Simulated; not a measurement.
The numbers below are computed, except where a source is named.
Minus the highest occupied eigenvalue as an estimate of the ionisation energy, P to P14+. The LB94 potential has the -1/r tail that LDA and GGA lack but no energy functional. Level of theory: Dirac Kohn-Sham, LB94 model potential, spin-unpolarised, spherical densities, finite nucleus; open shells fill j = l - 1/2 first; Fermi nuclear charge, rms radius 3.1889 fm (a radial shooting solver on a logarithmic mesh with Libxc functionals).

species  configuration   HOMO  -e(HOMO) (eV)  <r> (bohr)  IE, NIST (eV)       kind
P         [Ne] 3s2 3p3  3p3/2          9.507        2.34         10.487       exp.
P+        [Ne] 3s2 3p2  3p1/2         18.956        2.11         19.769  semi-emp.
P2+       [Ne] 3s2 3p1  3p1/2         29.778        1.94         30.203       exp.
P3+           [Ne] 3s2  3s1/2         52.120        1.64         51.444       exp.
P4+           [Ne] 3s1  3s1/2         66.309        1.55         65.025       exp.
P5+               [Ne]  2p3/2         215.88       0.479         220.43  semi-emp.
P6+       [He] 2s2 2p5  2p3/2         260.99       0.459          263.6  semi-emp.
P7+       [He] 2s2 2p4  2p3/2         308.99       0.441          309.6  semi-emp.
P8+       [He] 2s2 2p3  2p3/2         359.79       0.425          372.3  semi-emp.
P9+       [He] 2s2 2p2  2p1/2         414.57       0.408          424.4  semi-emp.
P10+      [He] 2s2 2p1  2p1/2         470.63       0.394         479.44  semi-emp.
P11+          [He] 2s2  2s1/2         554.98       0.444          560.6  semi-emp.
P12+          [He] 2s1  2s1/2         606.33       0.434         611.74     theory
P13+              [He]  1s1/2         2787.6       0.102         2816.9     theory
P14+               1s1  1s1/2         3007.2       0.100         3069.8     theory

Reference values: NIST Atomic Spectra Database (exp. = measured, semi-emp. = semi-empirical, theory = theoretical value adopted there). Spin polarisation and multiplet splitting are left out.

Beside tabulated values, note that spin-unpolarised runs miss the spin-polarisation part of the exchange energy of open shells.

Timing: 15 timed runs behind this needed 0.03 to 5.9 s of wall time each (median 0.06 s), on one thread (processor not recorded).
